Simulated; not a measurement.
Values are calculated unless marked as measured or tabulated.
All-electron atom: the magnesium ion Mg3+ in [He] 2s2 2p5.

Code: a radial shooting solver on a logarithmic mesh with Libxc functionals. Model: scalar-relativistic Kohn-Sham, r2SCAN, spin-polarised, spherical densities, finite nucleus; open shells are filled with parallel spins first; meta-GGA in the generalised Kohn-Sham scheme; Fermi nuclear charge, rms radius 3.057 fm.

Energy parts (hartree):
| part | energy |
|---|---|
| total | -196.55071 |
| kinetic | 196.85734 |
| electron-nucleus | -455.18038 |
| Hartree | 76.88297 |
| exchange-correlation | -15.11064 |

Orbitals (lengths in bohr, moments of r in powers of bohr):
orbital  occ.  eigenvalue (hartree)     <r^4>  <1/r>     <r>
1s up       1             -48.77272  0.001378  11.63  0.1306
1s down     1             -48.71055  0.001368  11.64  0.1304
2s up       1              -4.90739    0.5153  2.192  0.6671
2s down     1              -4.78643    0.5352  2.170  0.6725
2p up       3              -3.64441    0.5600  2.070  0.6363
2p down     2              -3.50686    0.6003  2.047  0.6455

The highest occupied level is 2p down at -95.426 eV. The spin density at the nucleus is -0.0413 e/bohr^3 (1s -0.9425, 2s 0.9012). The electron density at the nucleus is 1163 e/bohr^3 (large components only). Summed over all electrons, <r^2> = 3.688 bohr^2, which gives a Langevin (diamagnetic) susceptibility term of -2.92 x 10^-6 cm^3/mol. The density falls to 0.001 e/bohr^3 at r = 2.02 bohr.

The run behind this took 0.15 s of wall time on one thread (processor not recorded).
